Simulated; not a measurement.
Question: The table gives one normalised radial function P(r) = r R(r) of Fm+ in [Rn] 5f12 7s1 (r in bohr). Method: scalar-relativistic Kohn-Sham, r2SCAN, spin-polarised, spherical densities, finite nucleus; open shells are filled with parallel spins first (spin-orbit coupling, left out, can overturn this in heavy ions); meta-GGA in the generalised Kohn-Sham scheme; Fermi nuclear charge, rms radius 5.89 fm (estimated from 0.836 A^(1/3) + 0.57 fm); computed with a radial shooting solver on a logarithmic mesh with Libxc functionals.

r	P
0.0005003	0.0000
0.0005871	0.0000
0.000689	0.0000
0.0008085	0.0000
0.0009488	0.0000
0.001113	0.0000
0.001307	0.0000
0.001533	0.0000
0.001799	0.0000
0.002112	0.0001
0.002478	0.0001
0.002908	0.0001
0.003413	0.0002
0.004005	0.0003
0.0047	0.0005
0.005515	0.0008
0.006472	0.0012
0.007595	0.0018
0.008913	0.0026
0.01046	0.0039
0.01227	0.0058
0.0144	0.0084
0.0169	0.0122
0.01984	0.0174
0.02328	0.0245
0.02732	0.0338
0.03206	0.0457
0.03762	0.0600
0.04415	0.0761
0.0518	0.0928
0.06079	0.1073
0.07134	0.1160
0.08305	0.1146
0.09746	0.0983
0.1144	0.0638
0.1342	0.0115
0.1575	-0.0519
0.1848	-0.1133
0.2169	-0.1543
0.2545	-0.1571
0.2987	-0.1115
0.3505	-0.0217
0.4114	0.0907
0.4827	0.1922
0.5665	0.2466
0.6648	0.2297
0.7801	0.1387
0.9155	-0.0075
1.074	-0.1777
1.261	-0.3405
1.48	-0.4720
1.736	-0.5594
2.038	-0.6010
2.391	-0.6020
2.806	-0.5697
3.293	-0.5092
3.864	-0.4266
4.535	-0.3312
5.321	-0.2351
6.245	-0.1494
7.328	-0.0830
8.6	-0.0393
10.09	-0.0160
11.84	-0.0058

Which n and l does it have? It may be an empty orbital.

Answer: n = 6, l = 2: the number of nodes gives n - l - 1 = 3, the rise at small r (about r^(l+1), flatter next to the nucleus through relativity) gives l, and the extent must fit the shell. The curve is that of 6d up; the table hardly tells the two spins apart. 6d up (empty): eigenvalue -6.346 eV, 3 radial nodes at r = 0.138, 0.362, 0.909 bohr, <r> = 2.97 bohr, 90 % of the charge inside 4.70 bohr.

Cost: the calculation behind this took 0.33 s on one thread (processor not recorded).
